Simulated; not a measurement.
The numbers below are computed, except where a source is named.
Ionisation ladder of mendelevium, from Md XLV to Md LXVI. Each ion is in the ground configuration listed by NIST, and IE = E(next ion) - E(this ion). Level of theory: scalar-relativistic Kohn-Sham, PBEsol, spin-polarised, spherical densities, finite nucleus; open shells are filled with parallel spins first (spin-orbit coupling, left out, can overturn this in heavy ions); Fermi nuclear charge, rms radius 5.89 fm (estimated from 0.836 A^(1/3) + 0.57 fm) (a radial shooting solver on a logarithmic mesh with Libxc functionals).

| species | configuration | E (hartree) | IE, Delta-SCF (eV) | -e(HOMO) (eV) | HOMO | <r> HOMO (bohr) | IE, NIST (eV) | kind | error (eV) |
|---|---|---|---|---|---|---|---|---|---|
| Md XLV | [Kr] 4d10 4f11 | -34479.4974 | 2233.0 | 2195.0 | 4f down | 0.279 | 2110 | theory | +123.0 |
| Md XLVI | [Kr] 4d10 4f10 | -34397.4369 | 2311.5 | 2273.1 | 4f down | 0.276 | 2200 | theory | +111.5 |
| Md XLVII | [Kr] 4d10 4f9 | -34312.4910 | 2390.9 | 2352.1 | 4f down | 0.274 | 2290 | theory | +100.9 |
| Md XLVIII | [Kr] 4d10 4f8 | -34224.6273 | 2471.1 | 2431.9 | 4f down | 0.272 | 2390 | theory | +81.1 |
| Md XLIX | [Kr] 4d10 4f7 | -34133.8143 | 2571.9 | 2531.7 | 4f up | 0.269 | 2480 | theory | +91.9 |
| Md L | [Kr] 4d10 4f6 | -34039.2974 | 2655.2 | 2614.5 | 4f up | 0.267 | 2580 | theory | +75.2 |
| Md LI | [Kr] 4d10 4f5 | -33941.7219 | 2739.3 | 2698.2 | 4f up | 0.265 | 2680 | theory | +59.3 |
| Md LII | [Kr] 4d10 4f4 | -33841.0544 | 2824.3 | 2782.9 | 4f up | 0.263 | 2760 | theory | +64.3 |
| Md LIII | [Kr] 4d10 4f3 | -33737.2622 | 2910.2 | 2868.4 | 4f up | 0.261 | 2860 | theory | +50.2 |
| Md LIV | [Kr] 4d10 4f2 | -33630.3133 | 2997.0 | 2954.7 | 4f up | 0.259 | 2950 | theory | +47.0 |
| Md LV | [Kr] 4d10 4f1 | -33520.1770 | 3084.5 | 3041.9 | 4f up | 0.257 | 3050 | theory | +34.5 |
| Md LVI | [Kr] 4d10 | -33406.8233 | 3553.8 | 3516.4 | 4d | 0.278 | 3513 | theory | +40.8 |
| Md LVII | [Kr] 4d9 | -33276.2250 | 3634.9 | 3597.4 | 4d down | 0.276 | 3592 | theory | +42.9 |
| Md LVIII | [Kr] 4d8 | -33142.6436 | 3716.4 | 3678.7 | 4d down | 0.275 | 3675 | theory | +41.4 |
| Md LIX | [Kr] 4d7 | -33006.0668 | 3798.2 | 3760.4 | 4d down | 0.274 | 3762 | theory | +36.2 |
| Md LX | [Kr] 4d6 | -32866.4850 | 3880.1 | 3842.3 | 4d down | 0.272 | 3845 | theory | +35.1 |
| Md LXI | [Kr] 4d5 | -32723.8928 | 3983.4 | 3944.4 | 4d up | 0.271 | 3926 | theory | +57.4 |
| Md LXII | [Kr] 4d4 | -32577.5055 | 4067.8 | 4028.6 | 4d up | 0.270 | 4109 | theory | -41.2 |
| Md LXIII | [Kr] 4d3 | -32428.0172 | 4152.5 | 4113.2 | 4d up | 0.268 | 4194 | theory | -41.5 |
| Md LXIV | [Kr] 4d2 | -32275.4158 | 4237.5 | 4198.0 | 4d up | 0.267 | 4286 | theory | -48.5 |
| Md LXV | [Kr] 4d1 | -32119.6922 | 4322.6 | 4283.0 | 4d up | 0.266 | 4371 | theory | -48.4 |
| Md LXVI | [Kr] | -31960.8412 | 4850.6 | 4813.0 | 4p | 0.267 | 4720 | theory | +130.6 |

Reference values: NIST Atomic Spectra Database (exp. = measured, semi-emp. = semi-empirical, theory = theoretical value adopted there). The ionisation energy per charge of the ion left behind rises most, in proportion, at Md LVI ([Kr] 4d10), from 56.082 to 63.460 eV. Open shells are spherical and high-spin; term and fine-structure splittings are not resolved. Spin-orbit splitting is averaged out at the scalar-relativistic level.

Time and hardware: 23 timed runs behind this took 0.16 to 0.21 s of wall time each (median 0.2 s), on one thread (processor not recorded).
